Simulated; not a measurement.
Results of a calculation; reference values are marked as such.
Species: the plutonium ion Pu89+. Configuration: [He] 2s2 2p1 (the NIST ground configuration). Level of theory: scalar-relativistic Kohn-Sham, SCAN, spin-polarised, spherical densities, finite nucleus; open shells are filled with parallel spins first (spin-orbit coupling, left out, can overturn this in heavy ions); meta-GGA in the generalised Kohn-Sham scheme; Fermi nuclear charge, rms radius 5.8948 fm (a radial shooting solver on a logarithmic mesh with Libxc functionals).

Unscreened Slater integrals over Kohn-Sham orbitals (hartree). They are taken over the spin-up orbitals.

\begin{tabular}{lr}
integral & value \\ \hline
F0(2p,2p) & 18.287 \\
F2(2p,2p) & 8.6192 \\
F0(2p,2s) & 17.381 \\
G1(2p,2s) & 10.080 \\
F0(2p,1s) & 24.993 \\
G1(2p,1s) & 4.8327 \\
F0(2s,2s) & 16.859 \\
F0(2s,1s) & 24.162 \\
G0(2s,1s) & 2.6865 \\
F0(1s,1s) & 72.971 \\
\end{tabular}

Derived for the open shells (J is the average intra-shell exchange parameter used in DFT+U). 2p: J = F2/5 = 1.724 hartree.

Timing: the calculation behind this took 0.17 s of wall time on one thread (processor not recorded).
